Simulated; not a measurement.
Q: All-electron atom: Ac43+ in [Kr] 4d10. Calculated with a radial shooting solver on a logarithmic mesh with Libxc functionals: Dirac Kohn-Sham, PBE, spin-unpolarised, spherical densities, point nucleus. Some entries of the table are withheld. Estimate them.

orbital,occ.,eigenvalue (eV),<r^2> (bohr^2)
1s1/2,2,-108785.7,0.0002867
2s1/2,2,-21608.95,0.004251
2p1/2,2,-20877.88,(1)
2p3/2,4,-17627.51,(2)
3s1/2,2,-6793.189,(3)
3p1/2,2,(4),0.02446
3p3/2,4,(5),0.03037
3d3/2,4,-5198.691,0.02286
3d5/2,6,-5043.266,0.02443
4s1/2,2,(6),0.1135
4p1/2,2,-2768.855,0.1117
4p3/2,4,-2538.656,0.1317
4d3/2,4,-2311.915,0.1249
4d5/2,6,-2265.390,0.1305

A: 
(1) 2p1/2 <r^2> (bohr^2): 0.002951
(2) 2p3/2 <r^2> (bohr^2): 0.004121
(3) 3s1/2 <r^2> (bohr^2): 0.02714
(4) 3p1/2 eigenvalue (eV): -6467.000
(5) 3p3/2 eigenvalue (eV): -5713.563
(6) 4s1/2 eigenvalue (eV): -2913.692

The run behind this took 0.13 s (wall time) on one thread (processor not recorded).
